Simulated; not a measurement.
The numbers below are computed, except where a source is named.
Species: Sb43+. Configuration: 1s1 2s2 2p5 (not the ground configuration).

Level of theory: scalar-relativistic Kohn-Sham, MS2 meta-GGA, spin-unpolarised, spherical densities, finite nucleus; meta-GGA in the generalised Kohn-Sham scheme; Fermi nuclear charge, rms radius 4.6802 fm (a radial shooting solver on a logarithmic mesh with Libxc functionals).

Energy parts (eV):
part                       energy
total                  -93369.111
kinetic                 98210.390
electron-nucleus      -198357.815
Hartree                  8375.043
exchange-correlation    -1596.728

Orbitals (lengths in bohr, moments of r in powers of bohr; <r^-3> diverges for s and p1/2):
| orbital | occ. | eigenvalue (eV) | <1/r> | <r^-3> | <r> |
|---|---|---|---|---|---|
| 1s | 1 | -34099.65 | 54.69 | - | 0.02819 |
| 2s | 2 | -7637.700 | 12.99 | - | 0.1176 |
| 2p | 5 | -7233.083 | 12.45 | 5625 | 0.1018 |

The highest occupied level is 2p at -7233.1 eV. The electron density at the nucleus is 1.191e+05 e/bohr^3 (large components only). Summed over all electrons, <r^2> = 0.09627 bohr^2, which gives a Langevin (diamagnetic) susceptibility term of -0.0762 x 10^-6 cm^3/mol.

The run behind this took 0.03 s (wall time) on one thread (processor not recorded).
